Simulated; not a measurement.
C₃H₅ClOSi, SMILES Cl[Si@@H]1C=COC1.

Geometry: r2SCAN-D4/def2-SVP. The structure was generated by enumeration; whether it is a known compound was not checked. Other conformers were not sampled.

Two levels are set side by side: PBE/def2-SVPD and PBE0/def2-SVPD. Energy differences of separate SCF runs at the same geometry; the states with an electron removed or added have multiplicity 2 and 2. Differences are taken from unrounded values.

| quantity | PBE |
|---|---|
| vertical ionisation energy (eV) | 9.05 |
| vertical singlet–triplet gap (eV) | 4.00 |

**Question.** These are the PBE values. What does PBE0 give? (Estimate from the structure and the level; the computed values follow.)

**Answer.** 
```csv
quantity,PBE0,PBE minus PBE0
vertical ionisation energy (eV),9.18,-0.12
vertical singlet–triplet gap (eV),3.97,0.04
```

On these quantities the two levels nearly agree.
